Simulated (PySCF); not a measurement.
Species: C4H3NO3.
InChI=1S/C4H3NO3/c6-5(7)4-2-1-3-8-4/h1-3H

Torsions of this conformer, `[O:1]=[N+:2]([O-:3])[c:4]1[cH:5][cH:6][cH:7][o:8]1`: O1–N2–C4–C5 179°.

The closed-shell ground state was solved at several levels (PySCF, density fitting, gas phase, non-relativistic). Geometry: PBE0-D3(BJ)/def2-SVP; no solvent, vibrations or thermal averaging.

```csv
level,basis functions,HOMO (eV),LUMO (eV),gap (eV),dipole (D)
PBE0/cc-pVTZ,282,-7.73,-2.43,5.30,4.88
PBE0/def2-TZVP,266,-7.77,-2.52,5.25,5.00
PBE0/IGLO-III,310,-7.79,-2.58,5.21,5.03
PBE0/cc-pVDZ,127,-7.63,-2.23,5.40,4.72
PBE0/aug-cc-pVDZ,211,-7.80,-2.59,5.21,5.05
```

Task: Estimate the row for PBE0/def2-SVP, a basis of 127 functions; the other rows only guide the guess.

Result: HOMO -7.79 eV, LUMO -2.38 eV, gap 5.41 eV, dipole 4.86 D.

Task: How much does the basis alone move the frontier levels among the 6 PBE0 rows (the withheld one included)?

Result: The HOMO by 0.17 eV and the LUMO by 0.36 eV. By rising basis size (HOMO, LUMO in eV): cc-pVDZ -7.63, -2.23; def2-SVP -7.79, -2.38; aug-cc-pVDZ -7.80, -2.59; def2-TZVP -7.77, -2.52; cc-pVTZ -7.73, -2.43; IGLO-III -7.79, -2.58.

Task: How far do the dipole and the HOMO energy spread over the levels?

Result: The dipole runs from 4.72 to 5.05 D (mean 4.92 D) and the HOMO from -7.80 to -7.63 eV.

Wall-clock times with 11 atoms in the input: PBE0/def2-SVP NMR shielding, 11 s; PBE0/cc-pVDZ NMR shielding, 12 s; PBE0/aug-cc-pVDZ NMR shielding, 26 s; PBE0/def2-TZVP NMR shielding, 34 s; PBE0/cc-pVTZ NMR shielding, 39 s; PBE0/IGLO-III NMR shielding, 43 s. They ran on one thread of Arm Neoverse V2. Each time covers all that its run computed. The hosts were shared with other jobs.
